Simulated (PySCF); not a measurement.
The aim was a calculation of C₄H₁₁N, triplet, at the geometry of the source list (a higher spin typed on purpose: for a closed-shell molecule this is an excited state) with HF/3-21G (PySCF).

PySCF was given this input:
```python
from pyscf import gto, scf

mol = gto.M(
    atom='''
C     0.08310000    1.16550000   -0.87060000
C    -0.08400000   -0.01460000    0.10120000
Cc    -0.45890000   -1.27650000   -0.67830000
C     1.22110000   -0.24270000    0.86620000
N    -1.13600000    0.22250000    1.08670000
H     0.87130000    0.95930000   -1.58990000
H     0.34270000    2.07280000   -0.32720000
H    -0.84220000    1.34360000   -1.41650000
H    -0.59770000   -2.10360000    0.01180000
H     0.32230000   -1.53320000   -1.38830000
H    -1.38770000   -1.12450000   -1.22350000
H     1.09430000   -1.06230000    1.56730000
H     1.49420000    0.64910000    1.42590000
H     2.02880000   -0.48300000    0.18060000
H    -0.92620000    1.05200000    1.63260000
H    -2.02520000    0.37560000    0.62220000
''',
    basis='3-21g',
    charge=0,
    spin=2,
    verbose=4,
)

mf = scf.UHF(mol)
mf.kernel()
```

Output, abridged:

```
Traceback (most recent call last):
  File "input.py", line 3, in <module>
  File "site-packages/pyscf/gto/mole.py", line 119, in M
  File "site-packages/pyscf/gto/mole.py", line 2558, in build
  File "site-packages/pyscf/gto/mole.py", line 394, in format_atom
  File "site-packages/pyscf/gto/mole.py", line 394, in <listcomp>
  File "site-packages/pyscf/gto/mole.py", line 373, in str2atm
  File "site-packages/pyscf/data/elements.py", line 1218, in _atom_symbol
RuntimeError: Unsupported atom symbol CC
```

**Question.** Why isn't this the intended calculation, and what should change?

**Answer.** The element symbol of atom 3 was typed as Cc. The program stops before any SCF cycle: `RuntimeError: Unsupported atom symbol CC`. Mend: type C.
```diff
     atom='''
-C     0.08310000    1.16550000   -0.87060000
-C    -0.08400000   -0.01460000    0.10120000
-Cc    -0.45890000   -1.27650000   -0.67830000
-C     1.22110000   -0.24270000    0.86620000
-N    -1.13600000    0.22250000    1.08670000
-H     0.87130000    0.95930000   -1.58990000
-H     0.34270000    2.07280000   -0.32720000
-H    -0.84220000    1.34360000   -1.41650000
-H    -0.59770000   -2.10360000    0.01180000
-H     0.32230000   -1.53320000   -1.38830000
-H    -1.38770000   -1.12450000   -1.22350000
-H     1.09430000   -1.06230000    1.56730000
-H     1.49420000    0.64910000    1.42590000
-H     2.02880000   -0.48300000    0.18060000
-H    -0.92620000    1.05200000    1.63260000
-H    -2.02520000    0.37560000    0.62220000
+C     0.083100    1.165500   -0.870600
+C    -0.084000   -0.014600    0.101200
+C    -0.458900   -1.276500   -0.678300
+C     1.221100   -0.242700    0.866200
+N    -1.136000    0.222500    1.086700
+H     0.871300    0.959300   -1.589900
+H     0.342700    2.072800   -0.327200
+H    -0.842200    1.343600   -1.416500
+H    -0.597700   -2.103600    0.011800
+H     0.322300   -1.533200   -1.388300
+H    -1.387700   -1.124500   -1.223500
+H     1.094300   -1.062300    1.567300
+H     1.494200    0.649100    1.425900
+H     2.028800   -0.483000    0.180600
+H    -0.926200    1.052000    1.632600
+H    -2.025200    0.375600    0.622200
 ''',
```
The mended run converges to -210.88319 Eh.
